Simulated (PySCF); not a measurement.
Method: PySCF 2.14.0 with TPSSh-D3(BJ)/def2-TZVP // BP86-D3(BJ)/def2-SVP. Gas-phase values, no solvent. One relaxed conformer stands for a flexible species; it need not be the lowest. 

Reference species: [Mo(CO)6] (neutral, multiplicity 1).

```
Quantity          Value
-------------  --------
HOMO–LUMO gap   4.36 eV
HOMO           -6.86 eV
LUMO           -2.50 eV
```

Changed species: [Mo(CO)5(H2O)] (L = H2O; the reference has L = CO).

**Question.** Predict the effect on the HOMO–LUMO gap, HOMO and LUMO.

**Answer.** the HOMO–LUMO gap falls by 1.24 eV, to 3.12 eV; the HOMO goes up by 0.85 eV, to -6.01 eV; the LUMO decreases by 0.39 eV, to -2.89 eV.
